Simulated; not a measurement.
Results of a calculation; reference values are marked as such.
Species: Fm IV. Configuration: [Hg] 5f12 6p5 (not the ground configuration).

Code: a radial shooting solver on a logarithmic mesh with Libxc functionals. Model: Dirac Kohn-Sham, LDA (Slater exchange, Perdew-Wang correlation), spin-unpolarised, spherical densities, finite nucleus; open shells fill j = l - 1/2 first; Fermi nuclear charge, rms radius 5.89 fm (estimated from 0.836 A^(1/3) + 0.57 fm).

Energy parts (eV):
| part | energy |
|---|---|
| total | -948644.75 |
| kinetic | 1220397.18 |
| electron-nucleus | -2501478.22 |
| Hartree | 347214.78 |
| exchange-correlation | -14778.48 |

Orbitals (lengths in bohr, moments of r in powers of bohr; r(90%) holds 90 % of the orbital's charge):
orbital  occ.  eigenvalue (eV)  r(90%)   <1/r>  small-component weight
1s1/2       2        -142063.6  0.0225   143.3                1.55e-01
2s1/2       2        -27435.70  0.0789   36.99                3.72e-02
2p1/2       2        -26584.11  0.0677   37.08                3.75e-02
2p3/2       4        -20743.97  0.0828   25.11                3.05e-02
3s1/2       2        -7123.355   0.192   13.31                1.29e-02
3p1/2       2        -6722.887   0.184   13.25                1.29e-02
3p3/2       4        -5348.277   0.212   10.07                1.08e-02
3d3/2       4        -4713.617   0.188   9.976                1.07e-02
3d5/2       6        -4449.239   0.196   9.395                1.03e-02
4s1/2       2        -1917.230   0.400   5.715                4.85e-03
4p1/2       2        -1730.015   0.401   5.614                4.75e-03
4p3/2       4        -1356.630   0.454   4.520                3.95e-03
4d3/2       4        -1059.643   0.456   4.350                3.73e-03
4d5/2       6        -993.3287   0.472   4.145                3.55e-03
4f5/2       6        -601.5252   0.464   3.908                3.21e-03
4f7/2       8        -583.1030   0.472   3.831                3.13e-03
5s1/2       2        -461.1101   0.800   2.600                1.69e-03
5p1/2       2        -383.3888   0.830   2.491                1.59e-03
5p3/2       4        -286.1322   0.947   2.068                1.28e-03
5d3/2       4        -172.1600    1.06   1.848                1.06e-03
5d5/2       6        -157.8056    1.10   1.764                9.93e-04
5f5/2       6         -33.7331    1.71   1.246                5.32e-04
5f7/2       6         -31.7196    1.77   1.208                5.04e-04
6s1/2       2         -87.5343    1.78   1.080                4.08e-04
6p1/2       2         -64.2232    1.99  0.9627                3.30e-04
6p3/2       3         -48.8670    2.36  0.7871                2.33e-04
6d3/2       0         -24.0917    3.36  0.5542                1.14e-04
6d5/2       0         -22.9759    3.49  0.5286                1.04e-04
7s1/2       0         -24.4320    4.12  0.4364                7.99e-05

The highest occupied level is 5f7/2 at -31.720 eV. The electron density at the nucleus is 1.212e+07 e/bohr^3.

Cost: the run behind this took 0.2 s of wall time on one thread (processor not recorded).
